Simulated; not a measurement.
Results of a calculation; reference values are marked as such.
Fractional charge and spin in the 6s shell of californium: the spin-up occupation runs from 0 to 1 and the spin-down occupation from 0 to 1; the fullest corner is Cf2+, [Xe] 4f14 5d10 5f(up 5, down 5) 6p6 6s(up 1, down 1). Level of theory: scalar-relativistic Kohn-Sham, BLYP, spin-polarised, spherical densities, finite nucleus; Fermi nuclear charge, rms radius of each element as measured or else 0.836 A^(1/3) + 0.57 fm (a radial shooting solver on a logarithmic mesh with Libxc functionals). Energy (eV) minus the two flat planes that join the four corners (they meet along the diagonal where the two added fractions sum to one electron); zero is where a piecewise linear energy would lie.

\begin{tabular}{lrrrrr}
down \ up & 0 & 0.25 & 0.5 & 0.75 & 1 \\ \hline
0 & 0.000 & -1.351 & -1.795 & -1.340 & 0.000 \\
0.25 & -1.351 & -1.745 & -1.242 & 0.145 & -1.270 \\
0.5 & -1.795 & -1.242 & 0.194 & -1.174 & -1.683 \\
0.75 & -1.340 & 0.145 & -1.174 & -1.636 & -1.254 \\
1 & 0.000 & -1.270 & -1.683 & -1.254 & 0.000 \\
\end{tabular}

Corners above the fullest one (they belong to Cf3+ and the next ion): (up 1, down 0) 76.886 eV, (up 0, down 1) 76.886 eV, (up 0, down 0) 168.48 eV. With half an added electron in each spin the energy lies 0.194 eV from the planes, and with half an added electron in spin up alone -1.795 eV. The planes are only a guide here: the flat-plane condition holds for ground states with one frontier orbital, while this shell lies below other occupied shells, so the corners above the fullest one are inner-hole states and not the ground states of those ions.

Run times: 15 timed runs behind this took 0.49 to 0.72 s of wall time each (median 0.56 s), on one thread of Intel Xeon Platinum 8259CL. The hosts were shared with other jobs.
